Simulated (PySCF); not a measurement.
Rh(C5H4Cl)(CO)2, C7H4ClO2Rh (singlet state).
Bonds: Rh1–C2, Rh1–C4, Rh1–C5, Rh1–C6, Rh1–C7, Rh1–C12, Rh1–C14, C2–Cl3, C2–C4, C2–C7, C4–C5, C5–C6, C6–C7, C12–O13, C14–O15. Hydrogens: H8 on C4; H9 on C5; H10 on C6; H11 on C7.

Computed with PBE0-D3(BJ)/def2-SVP geometry optimisation, gas phase, def2 core potentials past Kr (PySCF 2.14.0).

(1) Give the optimised bond lengths and angles.

Answers

(1) 
```
            bond  length (Å)
          Rh1–C2       2.240
  Rh1–C4, Rh1–C7       2.307
          Rh1–C5       2.267
          Rh1–C6       2.257
Rh1–C12, Rh1–C14       1.851
          C2–Cl3       1.720
    C2–C4, C2–C7       1.433
    C4–C5, C6–C7       1.411
   C4–H8, C7–H11       1.087
           C5–C6       1.444
   C5–H9, C6–H10       1.089
C12–O13, C14–O15       1.145
```

Bonds in one row agree within 0.01 Å and their mean is given. A selection of angles:
```
      angle  degrees
  C2–Rh1–C4     36.7
  C2–Rh1–C5     60.6
 C2–Rh1–C12    167.0
 C2–Rh1–C14    103.0
  C4–Rh1–C5     35.9
  C4–Rh1–C6     61.0
  C4–Rh1–C7     61.2
 C4–Rh1–C12    136.6
 C4–Rh1–C14    118.1
  C5–Rh1–C6     37.2
 C5–Rh1–C12    107.9
 C5–Rh1–C14    152.9
 C6–Rh1–C14    155.6
 C7–Rh1–C12    134.1
 C7–Rh1–C14    120.1
C12–Rh1–C14     89.9
 Rh1–C2–Cl3    125.7
  Rh1–C2–C4     74.2
  Cl3–C2–C4    124.6
   C4–C2–C7    110.1
  Rh1–C4–C2     69.1
  Rh1–C4–C5     70.5
  Rh1–C4–H8    124.1
   C2–C4–C5    106.2
   C2–C4–H8    125.9
   C5–C4–H8    127.9
  Rh1–C5–C4     73.7
  Rh1–C5–C6     71.0
  Rh1–C5–H9    122.7
   C4–C5–C6    108.6
   C4–C5–H9    125.8
   C6–C5–H9    125.5
Rh1–C12–O13    179.3
```

Torsions: C4–Rh1–C2–Cl3 122° (anticlinal); C2–Rh1–C5–C4 -38° (synclinal); C2–Rh1–C6–C5 -79° (synclinal). The mirror-image conformer, all signs reversed, is as good.

Rh1 (rhodium bonded to 7 C) has angles from 35.9° to 167.0°. The 5 C–C bonds span 1.409 Å (C4–C5) to 1.444 Å (C5–C6), a spread of 0.035 Å. The 7 C–Rh bonds span 1.849 Å (Rh1–C12) to 2.308 Å (Rh1–C4), a spread of 0.459 Å.

Point group: near Cs, missed by 0.15 Å at most; the miss may be what the optimiser left on a soft mode. No frequency check.

On Intel Xeon Platinum 8488C, one thread (shared host), this took 5.6 min and 0.94 GiB of memory at its peak. This is the geometry optimisation.
